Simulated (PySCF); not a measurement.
C5H5F. Atoms are numbered in the order given.

```xyz
11

C      2.2381    -0.0547     1.1995
C      1.3157    -0.1131     0.4193
C      0.1972    -0.2142    -0.5229
F     -0.0325     1.0001    -1.1220
C     -1.0471    -0.7169     0.1559
C     -2.1949    -0.0457     0.1695
H      3.0559     0.0043     1.8943
H      0.4851    -0.9252    -1.3221
H     -0.9445    -1.6898     0.6478
H     -3.0773    -0.4488     0.6717
H     -2.2809     0.9264    -0.3216
```
Charge 0, spin multiplicity 1.

Geometry: PBE0-D3(BJ)/def2-SVP. The structure was generated by enumeration; whether it is a known compound was not checked. Other conformers were not sampled.

The numbers are results of r2SCAN/def2-TZVP run with PySCF, not measurements.

Atomic charges (e):

```
atom  Mulliken    IAO  Löwdin  meta-Löwdin
----  --------  -----  ------  -----------
C1        0.01  -0.22   -0.07        -0.19
C2       -0.16  -0.04   -0.08        -0.05
C3        0.10   0.18   -0.33         0.21
F4       -0.22  -0.31    0.15        -0.30
C5       -0.14  -0.15   -0.18        -0.12
C6       -0.26  -0.31   -0.19        -0.26
H7        0.20   0.21    0.13         0.18
H8        0.09   0.17    0.16         0.14
H9        0.12   0.16    0.15         0.13
H10       0.13   0.16    0.13         0.13
H11       0.14   0.17    0.13         0.14
```

Task: Give the Mayer and Wiberg (Löwdin basis) orders of the bonds. (Estimate from the structure and the level; the computed values follow.)

Result: 
```tsv
bond	Mayer	Wiberg
C1–C2	2.72	2.95
C2–C3	1.19	1.23
C3–F4	1.06	1.63
C3–C5	0.97	1.17
C5–C6	1.95	2.18
C1–H7	0.93	0.91
C3–H8	0.97	0.79
C5–H9	0.94	0.82
C6–H10	0.96	0.89
C6–H11	0.95	0.88
```
